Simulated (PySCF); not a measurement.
2,2-difluorooxete (C₃H₂F₂O), SMILES FC1(F)C=CO1. Atoms are numbered in the order given.

```xyz
8

F     -1.1380     0.0227     1.0767
C     -0.3531     0.0635     0.0000
F     -1.1380     0.0227    -1.0767
C      0.8160     1.0304     0.0000
C      1.5813    -0.0672     0.0000
O      0.5816    -1.0402     0.0000
H      0.9330     2.1090     0.0000
H      2.6329    -0.3556     0.0000
```

Coordinates come from a B3LYP-D3(BJ)/def2-SVP optimisation.

Two levels are set side by side: PBE/pcSseg-1 (PySCF) and PBE0/pcSseg-1 (PySCF). GIAO shifts against CFCl3 (¹⁹F), H2O (¹⁷O), TMS (¹H), TMS (¹³C) at the same level; non-relativistic, no solvent, atoms listed together averaged. Differences are taken from unrounded values.

```csv
quantity,PBE0
"δ(¹⁹F) of F1, F3 (ppm)",-107.9
δ(¹³C) of C2 (ppm),132.8
δ(¹³C) of C4 (ppm),116.4
δ(¹³C) of C5 (ppm),173.9
δ(¹⁷O) of O6 (ppm),227.0
δ(¹H) of H7 (ppm),6.12
δ(¹H) of H8 (ppm),7.68
```

### Question
What does PBE give, and how far is it from PBE0? (Estimate from the structure and the level; the computed values follow.)

### Answer

```csv
quantity,PBE,PBE minus PBE0
"δ(¹⁹F) of F1, F3 (ppm)",-127.1,-19.2
δ(¹³C) of C2 (ppm),137.3,4.5
δ(¹³C) of C4 (ppm),113.0,-3.5
δ(¹³C) of C5 (ppm),171.3,-2.6
δ(¹⁷O) of O6 (ppm),244.7,17.7
δ(¹H) of H7 (ppm),5.96,-0.16
δ(¹H) of H8 (ppm),7.63,-0.06
```

Rough cost on one machine, each run with all the roots and properties that it gave: PBE0 against PBE within a factor of 2.
